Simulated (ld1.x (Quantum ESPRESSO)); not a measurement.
# nobelium (No): ultrasoft pseudisation with LDA (PZ), fully relativistic reference atom.

Input for ld1.x (Quantum ESPRESSO) 7.5:

```
&input
   title='No', zed=102., rel=2, dft='PZ', iswitch=3,
   config='[Rn] 5f14 6d0 7s2 7p0', rel_dist='average',
   nld=7, rlderiv=4.95, eminld=-7.0, emaxld=5.0, deld=0.02
 /
 &inputp
   pseudotype=3, tm=.true., lloc=-1, rcloc=4.25,
   nlcc=.false.,
   file_pseudopw='No.UPF', file_wfcaegen='ae.wfc', file_wfcncgen='nc.wfc', file_beta='beta', file_chi='chi', file_wfcusgen='us.wfc'
 /
8
6S  1  0   2.00   0.00  1.55  1.70  0.0
7S  2  0   2.00   0.00  1.55  1.70  0.0
6P  2  1   6.00   0.00  2.25  2.40  0.0
7P  3  1   0.00   0.00  2.25  2.40  0.0
6D  3  2   0.00   0.00  3.50  4.55  0.0
6D  3  2   0.00   1.80  3.50  4.55  0.0
5F  4  3  14.00   0.00  1.55  1.75  0.0
5F  4  3   0.00   0.30  1.55  1.75  0.0
 &test
   configts(1)='5f14 6s2 6p6 6d0 7s2 7p0'
 /
```

Command:

```bash
ld1.x < No.in > No.out
```

The program printed (shortened: banner, matrices, multipoles, cross overlaps and the repeated all-electron block are left out):

```
[... start of the log left out ...]
     Computing logarithmic derivative in   4.92240

       Warning: n=4, l=3 expected 0 nodes, found 1
       Setting wfc to zero for this iteration
       (This warning will only be printed once per wavefunction)

       Zero norm: self consistency problem; state:  1 (l=  3, j=2.5)
       Zero norm: self consistency problem; state:  2 (l=  3, j=3.5)
       Zero norm: self consistency problem; state:  3 (l=  0, j=0.5)
       Zero norm: self consistency problem; state:  4 (l=  1, j=0.5)
       Zero norm: self consistency problem; state:  5 (l=  1, j=1.5)

       Warning: n=2, l=0 expected 1 nodes, found 0
       Setting wfc to zero for this iteration
       (This warning will only be printed once per wavefunction)

       Zero norm: self consistency problem; state:  8 (l=  0, j=0.5)
       Zero norm: self consistency problem; state:  1 (l=  3, j=2.5)
       Zero norm: self consistency problem; state:  2 (l=  3, j=3.5)
       Zero norm: self consistency problem; state:  3 (l=  0, j=0.5)
       Zero norm: self consistency problem; state:  4 (l=  1, j=0.5)
       Zero norm: self consistency problem; state:  5 (l=  1, j=1.5)
       Zero norm: self consistency problem; state:  8 (l=  0, j=0.5)
       Zero norm: self consistency problem; state:  1 (l=  3, j=2.5)
       Zero norm: self consistency problem; state:  2 (l=  3, j=3.5)
       Zero norm: self consistency problem; state:  3 (l=  0, j=0.5)
       Zero norm: self consistency problem; state:  4 (l=  1, j=0.5)
       Zero norm: self consistency problem; state:  5 (l=  1, j=1.5)
       Zero norm: self consistency problem; state:  8 (l=  0, j=0.5)

 %%%%%%%%%%%%%%%%%%%%%%%%%%%%%%%%%%%%%%%%%%%%%%%%%%%%%%%%%%%%%%%%%%%%%%%%%%%%%%
     Error in routine run_pseudo (1):
     Errors in PS-KS equation
 %%%%%%%%%%%%%%%%%%%%%%%%%%%%%%%%%%%%%%%%%%%%%%%%%%%%%%%%%%%%%%%%%%%%%%%%%%%%%%

     stopping ...
```

The run stopped because the pseudo-atom solver did not find the valence states with the expected number of nodes, which is the usual sign of a ghost state.

The run took about 1.6 s on one core of a shared server CPU.
